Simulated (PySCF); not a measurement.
Several orderings of computed values.

Species are written as SMILES; each is one conformer at its optimised geometry, gas phase, non-relativistic unless stated. Electronic properties by PySCF.

The conformers computed, where there is a choice (atom-mapped SMILES and torsion angles):
- `[CH2:1]=[CH:2][CH2:3][C@@H:4]([O:5][SiH3:6])[CH:7]([F:8])[F:9]`: C1–C2–C3–C4 -121°, C2–C3–C4–O5 -57°, C3–C4–O5–Si6 -161°, C3–C4–C7–F8 61°
- `[CH3:1][C:2](=[O:3])[CH2:4][S:5][CH2:6][SiH3:7]`: C1–C2–C4–S5 86°, C2–C4–S5–C6 73°, C4–S5–C6–Si7 -169°
- `[H]/[N:6]=[CH:5]\[C@@:3]([C:2]#[N:1])([SiH3:4])[CH:7]=[O:8]`: C2–C3–C5–N6 157°, C2–C3–C7–O8 -174°
- `[CH2:1]=[CH:2][CH2:3][O:4][CH2:5][S:6][SiH3:7]`: C1–C2–C3–O4 138°, C2–C3–O4–C5 177°, C3–O4–C5–S6 -169°, O4–C5–S6–Si7 24°

The conformers of `C[C@@H]1C[SiH2][C@H](F)[C@@H](F)O1`, `FC(F)O[C@H]1CC[SiH2]C1` and `FC(F)[C@@H]1COCC[SiH2]1` aren't listed.

(1) Rank by HOMO–LUMO gap, highest first (PBE0/def2-SVPD at PBE0-D3(BJ)/def2-SVP geometries).
A. `FC(F)[C@@H]1COCC[SiH2]1`
B. `C=CC[C@@H](O[SiH3])C(F)F`
C. `F[C@@H]1[C@@H](F)O[C@@H](C[SiH2]1)C`
D. `O(C(F)F)[C@H]1CC[SiH2]C1`

(2) Give the two extremes of that set in kcal/mol.

(3) Rank by smallest rotational constant, highest first (GFN2-xTB).
A. `ClC1CC1`
B. `CC(=O)CSC[SiH3]`
C. `[H]/N=C\[C@]([SiH3])(C#N)C=O`
D. `C=CCOCS[SiH3]`

(4) By how much do the two ends of that ranking differ?

(5) Rank by lowest singlet excitation, highest first (TDDFT PBE0/def2-SVPD at PBE0-D3(BJ)/def2-SVP geometries).
A. `O([C@@H]1C[SiH2]CC1)C(F)F`
B. `FC(F)[C@@H]1COCC[SiH2]1`
C. `C[C@@H]1C[SiH2][C@H](F)[C@@H](F)O1`
D. `C=CC[C@@H](O[SiH3])C(F)F`

Results:

(1) D (8.81 eV), C (8.49 eV), A (8.10 eV), B (7.53 eV).

(2) `C=CC[C@@H](O[SiH3])C(F)F`: 174 kcal/mol; `FC(F)O[C@H]1CC[SiH2]C1`: 203 kcal/mol.

(3) A (3.632 GHz), C (1.344 GHz), B (0.815 GHz), D (0.725 GHz).

(4) By 2.907 GHz, between `ClC1CC1` and `C=CCOCS[SiH3]`.

(5) A (7.68 eV), C (7.30 eV), B (7.00 eV), D (6.84 eV).

Time and hardware: 8 timed runs behind this (inputs of 9 to 19 atoms) took 7.4 s to 20 min of wall time each (median 6.5 min), on one thread of various Arm Neoverse and Intel Xeon processors (where recorded). Some hosts were shared with other jobs.
